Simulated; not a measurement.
Pu3+, configuration [Xe] 4f14 5d10 5f5 6s1 6p6 7s1 (not the ground configuration). Method: scalar-relativistic Kohn-Sham, SOGGA, spin-polarised, spherical densities, finite nucleus; open shells are filled with parallel spins first (spin-orbit coupling, left out, can overturn this in heavy ions); Fermi nuclear charge, rms radius 5.8948 fm; computed with a radial shooting solver on a logarithmic mesh with Libxc functionals.

Radial electron density D(r) = 4 pi r^2 rho(r):

| r (bohr) | D(r) (e/bohr) | spin D(r) |
|---|---|---|
| 0.001001 | 24.67 | 0.00632 |
| 0.001356 | 35.96 | 0.00904 |
| 0.001853 | 51.55 | 0.0126 |
| 0.002531 | 71.32 | 0.0167 |
| 0.003458 | 94.06 | 0.0205 |
| 0.004724 | 116.3 | 0.0224 |
| 0.006402 | 132.2 | 0.0204 |
| 0.008746 | 136.4 | 0.0130 |
| 0.01195 | 128.3 | 0.00295 |
| 0.01632 | 119.8 | 0.000186 |
| 0.0223 | 131.4 | 0.0165 |
| 0.03022 | 164.8 | 0.0420 |
| 0.04129 | 185.9 | 0.0365 |
| 0.0564 | 163.8 | -0.00111 |
| 0.07706 | 148.4 | 0.0622 |
| 0.1044 | 175.8 | 0.284 |
| 0.1427 | 158.5 | 0.604 |
| 0.1949 | 111.7 | 1.16 |
| 0.2663 | 129.2 | 1.13 |
| 0.3638 | 100.7 | 0.174 |
| 0.493 | 50.05 | 0.681 |
| 0.6735 | 41.01 | 2.68 |
| 0.9202 | 26.39 | 5.09 |
| 1.257 | 13.91 | 5.14 |
| 1.717 | 7.537 | 2.40 |
| 2.328 | 2.703 | 0.895 |
| 3.18 | 0.7301 | 0.506 |
| 4.344 | 0.1513 | 0.144 |
| 5.935 | 0.01114 | 0.0111 |
| 8.108 | 0.0001465 | 0.000146 |

D(r) has 4 maxima, at r = 0.00820, 0.0410, 0.115, 0.282 bohr, and minima at 0.0167, 0.0723, 0.203 bohr, inside which lie 1.84, 10.79, 30.23 electrons.

The run behind this took 0.28 s (wall time) on one thread (processor not recorded).
